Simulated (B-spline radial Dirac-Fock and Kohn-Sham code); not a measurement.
# X-ray scattering factor of Mt⁶⁵⁺

System: Mt⁶⁵⁺ in the configuration [Kr] 4d8 (predicted ground configuration).

Input file task.json (cfg lists n, l and occupation; rrms is the nuclear radius in fm):

```json
{"items": [{
  "Z": 109,
  "q": 65,
  "cfg": [[1, 0, 2], [2, 0, 2], [2, 1, 6], [3, 0, 2], [3, 1, 6], [3, 2, 10], [4, 0, 2], [4, 1, 6], [4, 2, 8]],
  "A": 277,
  "rrms": 6.0196,
  "do": ["scatter"],
  "s": [0.0, 0.09, 0.11, 0.13, 0.16, 0.2, 0.24, 0.3, 0.36, 0.44, 0.54, 0.66, 0.8, 0.98, 1.19, 1.45, 1.77, 2.16, 2.63, 3.21, 3.92, 4.78, 5.83],
  "pz": [0, 0.1, 0.14, 0.18, 0.25, 0.34, 0.45, 0.61, 0.83, 1.1, 1.5, 2.1, 2.8, 3.8, 5.1, 6.9, 9.4, 13.0, 17.0, 23.0, 31.0],
  "hv_scatter": [1000, 8047.8, 17479.3, 20000, 30000, 100000, 200000, 1000000]
}]}
```

Command: `python xray_run.py task.json out`

Method: configuration-average Dirac-Fock orbitals. Computed with a B-spline atomic structure program. f₀ is the Fourier transform of the spherical electron density, S the Waller-Hartree incoherent function, and s = sin θ/λ. The electron scattering factor follows from the Mott-Bethe formula f_e = 0.023934 Å⁻¹·(Z − f₀)/s².

```tsv
s (Å⁻¹)	f₀	S	f_e (Å)
0	44.000	0.000	–
0.09	43.918	0.070	192.304
0.11	43.878	0.104	128.812
0.13	43.830	0.145	92.295
0.16	43.743	0.219	61.011
0.2	43.599	0.341	39.133
0.24	43.424	0.488	27.248
0.3	43.106	0.756	17.523
0.36	42.722	1.075	12.240
0.44	42.112	1.576	8.269
0.54	41.206	2.308	5.564
0.66	39.932	3.312	3.795
0.8	38.234	4.606	2.646
0.98	35.812	6.377	1.824
1.19	32.810	8.472	1.288
1.45	29.108	10.971	0.909
1.77	24.958	13.812	0.642
2.16	20.880	16.943	0.452
2.63	17.423	20.285	0.317
3.21	14.661	23.703	0.219
3.92	12.226	26.865	0.151
4.78	9.695	29.713	0.104
5.83	7.299	32.418	0.072
```

f₀ starts at the number of electrons, 44, and has fallen to half at s ≈ 2.05 Å⁻¹. The sum of ⟨r²⟩ over the electrons is 1.370 bohr². For an ion f_e diverges as s goes to zero, because of the net charge.
